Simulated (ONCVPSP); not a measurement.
## Transferability test, ONCV potential for Ra (Z = 88)

ONCVPSP 4.0.1 input, shortened (lines: element, Z, core and valence counts, functional; n l f; lmax; l rc ep ncon nbas qcut; lloc lpopt rc5 dvloc0; l nproj debl; icmod fcfact rcfact), PBE, scalar-relativistic:

```
  Ra 88.00   13    3        4      upf
    1    0    2.00
    2    0    2.00
    2    1    6.00
    3    0    2.00
    3    1    6.00
    3    2   10.00
    4    0    2.00
    4    1    6.00
    4    2   10.00
    4    3   14.00
    5    0    2.00
    5    1    6.00
    5    2   10.00
    6    0    2.00
    6    1    6.00
    7    0    1.00
    2
    0    2.60    0.00    3    7    4.70
    1    2.95    0.00    4    8    5.50
    2    2.35    0.45    4    8    4.90
    2    5    2.35    0.00
    0    2    1.00
    1    2    0.40
    2    0    2.40
    3    5.75    1.05
```

In the p channel the program set the typed energies aside and used -0.816, 0.250 Ha. In the d channel the program set the typed energies aside and used 0.050 Ha.

Energies are relative to the spin-unpolarised reference configuration 6s2 6p6 7s1; without spin polarisation the order of configurations can differ from experiment.

| valence configuration | charge | ΔE all-electron (eV) | error AE − PS (meV) |
| --- | --- | --- | --- |
| 6s2 6p6 7s2 | 0 | -5.446 | +1.0 |
| 6s2 6p6 7s0 | +2 | 10.147 | -1.3 |
| 6s2 6p6 7s1.5 | +0.5 | -3.276 | +0.6 |
| 6s2 6p5 7s2 | +1 | 15.352 | -29 |

Levels in the configuration 6s2 6p6 7s2:

```csv
level,all-electron (eV),pseudo (eV)
6s,-34.966,-34.957
6p,-16.579,-16.579
7s,-3.282,-3.282
```

Time and hardware: the ONCVPSP run behind this took 3.5 s of wall time on one thread (processor not recorded).
